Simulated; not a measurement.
Reactions of `C[SiH](S)N[SiH3]`.

Isolated molecules relaxed with PBE0-D4/def2-TZVP; ΔE leaves out vibrations. CCSD(T)/CBS is the MP2 limit (def2-TZVPP, def2-QZVPP) plus CCSD(T) − MP2 in def2-TZVPP, frozen cores. This one scheme is used for every species. DFT in def2-TZVPP. def2 core potentials past Kr. For Br, Te outer-core shells are correlated without core-valence functions, which leaves a few kJ/mol of doubt a bond. Scalar relativity is left out up to krypton. Each species was taken in one conformer, which may not be the lowest.

```csv
reaction,CCSD(T)/CBS(def2) (eV)
`C[SiH](S)N[SiH3]` + `O[SiH](Br)O[SiH3]` → `[SiH3]O[SiH](Br)O[SiH3]` + `C[SiH](N)S`,-0.49
`C[SiH](S)N[SiH3]` → `N[SiH3]` + `C[Si]S`,?
`C[SiH](S)N[SiH3]` → `CS[SiH](N)[SiH3]`,1.23
`C[SiH](S)N[SiH3]` + `OC[TeH]` → `[SiH3]OC[TeH]` + `C[SiH](N)S`,-0.28
`C[SiH](S)N[SiH3]` + H₂ → `[SiH3]N[SiH2]S` + CH₄,-0.19
`C[SiH](S)N[SiH3]` + `CB(O)F` → `CB(F)O[SiH3]` + `C[SiH](N)S`,?
`C[SiH](S)N[SiH3]` → `CS[SiH2][SiH2]N`,1.35
`C[SiH](S)N[SiH3]` + H₂S → `C[SiH](S)S` + `N[SiH3]`,0.06
`C[SiH](S)N[SiH3]` + H₂ → `C[SiH2]N[SiH3]` + H₂S,0.56
`C[SiH](S)N[SiH3]` + `N=C(F)F` → `FC(F)=N[SiH3]` + `C[SiH](N)S`,?
```

Fill in the missing values. (An estimate is asked.)

Computed: `C[SiH](S)N[SiH3]` → `N[SiH3]` + `C[Si]S`: +2.49 eV; `C[SiH](S)N[SiH3]` + `CB(O)F` → `CB(F)O[SiH3]` + `C[SiH](N)S`: -0.28 eV; `C[SiH](S)N[SiH3]` + `N=C(F)F` → `FC(F)=N[SiH3]` + `C[SiH](N)S`: +0.09 eV.

Largest T1 diagnostic: 0.014, for `C[Si]S`.

Wall-clock times of runs on species here (2 to 14 atoms): PBE0-D4/def2-TZVPP single point (20 runs), 0.05 to 7 s each on 2 to 4 threads, plus one NVIDIA H100 GPU for 4 of the runs; PBE0-D4/def2-TZVP vibrational analysis (13 runs), 0.15 s to 4 min each on 2 to 4 threads. They ran on various AMD EPYC, Arm Neoverse and Intel Xeon processors (where recorded). Some hosts and some GPUs were shared, so the times are rough. The program was a development build.
